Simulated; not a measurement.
`C#C[SiH]Cl`, charge 0, multiplicity 2.

(1) Give a relaxed structure at PBE0-D4/def2-TZVP (the Gaussian-basis code of the program). (Best estimate.)

## Answers

(1) Computed: 
```xyz
6

C     0.651   -1.313    0.993
C     0.208   -0.351    0.410
Si   -0.524    1.143   -0.287
Cl   -1.901    0.668   -1.729
H     1.049   -2.166    1.493
H     0.517    2.018   -0.880
```

Wall times of runs on this molecule (6 atoms): PBE0-D4/def2-TZVP relaxation, 58 s; PBE0-D4/def2-TZVP vibrational analysis, 2.8 min. They ran on 2 threads (processor not recorded). The program was a development build.
